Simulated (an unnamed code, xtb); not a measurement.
One start, two levels: C3H6Ge (intended: SMILES [GeH3][C]1=CC1), H9 moved onto Ge1.

```xyz
10

Ge    -0.1679     1.0392    -1.0075
C     -0.0766    -0.4205     0.2348
C     -0.7247    -1.3603     1.1308
C      0.6630    -1.3690     0.9497
H      0.4044     0.5868    -2.3750
H      0.6642     2.2288    -0.4648
H     -1.6451     1.4752    -1.1813
H     -1.6203    -1.7582     1.5947
H      1.2687     0.5247    -0.6832
H      1.2341    -0.9468     1.8018
```
Charge 0, spin multiplicity 1.

With GFN2-xTB as run in xtb the first stationary point (minimum of the loosely bound pieces) lies 3.67 eV below the start; it ends as a complex of GeH4 + C3H2 (closest contact C2···H7 2.4 Å; the C3H2 is singlet cyclopropenylidene, carbene at C2), SMILES [C]1C=C1.[GeH4]; point group C1.

### Question
What does PBE0/def2-TZVP, restricted as run in the unnamed code give from the same start?

### Answer
The same connectivity: the first stationary point (very flat minimum (lowest mode 5i cm⁻¹; its symmetry is not resolved)) lies 4.64 eV below the start; it ends as a loose pair of GeH4 + C3H2 (closest contact C2···H6 3.4 Å), SMILES [C]1C=C1.[GeH4]; point group C1.
Bond lengths (Å): Ge1–H5 1.544, Ge1–H6 1.532, Ge1–H7 1.532, Ge1–H9 1.532, C2–C3 1.410, C2–C4 1.410, C3–C4 1.320, C3–H8 1.080, C4–H10 1.080; angles (°): H5–Ge1–H6 108.3, H5–Ge1–H7 108.3, H5–Ge1–H9 108.3, H6–Ge1–H7 110.6, H6–Ge1–H9 110.6, H7–Ge1–H9 110.7, C3–C2–C4 55.9, C2–C3–C4 62.1, C2–C3–H8 147.8, C4–C3–H8 150.1, C2–C4–C3 62.1, C2–C4–H10 147.8, C3–C4–H10 150.1; closest contact between the pieces: C2···H6 3.36. Distances between the pieces and their soft modes are only loosely converged.
PBE0: Another start of this set ends 3.58 eV lower at this level (bonds 1 C–C, 2 C–Ge, 6 C–H; Cs). Bonds are judged by distance (1.2 times the sum of covalent radii, 1.32 for bridging hydrogen, 1.5 where pieces are held stiffly; atoms across a flat four-ring of two O, N, S or halogen bridges, and doubly bridged s-block atoms, are not joined).
